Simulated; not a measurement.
All-electron atom: Bh+ in [Rn] 5f14 6d4 7s2. All-electron calculation, Dirac Kohn-Sham, Slater X-alpha with alpha = 0.667, spin-unpolarised, spherical densities, point nucleus; open shells are shared between the two j in proportion to 2j + 1. Program: a radial shooting solver on a logarithmic mesh with Libxc functionals.

Normalised radial functions P(r) = r R(r) (large component), r in bohr:

```
   r/bohr * 5f7/2 (the largest magnitude, 1.16, reaches the edge; | marks zero)
0.0008759                             *
 0.001197                             *
 0.001635                             *
 0.002233                             *
 0.003051                             *
 0.004168                             *
 0.005694                             *
 0.007779                             *
  0.01063                             *
  0.01452                             *
  0.01984                             *
   0.0271                             *
  0.03702                             |*
  0.05058                             | *
   0.0691                             |   *
  0.09439                             |       *
    0.129                             |           *
   0.1762                             |              *
   0.2407                             |           *
   0.3288                             *
   0.4492             *               |
   0.6137  *                          |
   0.8384   *                         |
    1.145           *                 |
    1.565                    *        |
    2.138                          *  |
     2.92                            *|
     3.99                             *
    5.451                             *
    7.446                             *
```

5f7/2: eigenvalue -41.818 eV, 1 radial node at r = 0.330 bohr, <r> = 0.845 bohr, 90 % of the charge inside 1.30 bohr.

The run behind this needed 0.29 s (wall time) on one thread (processor not recorded).
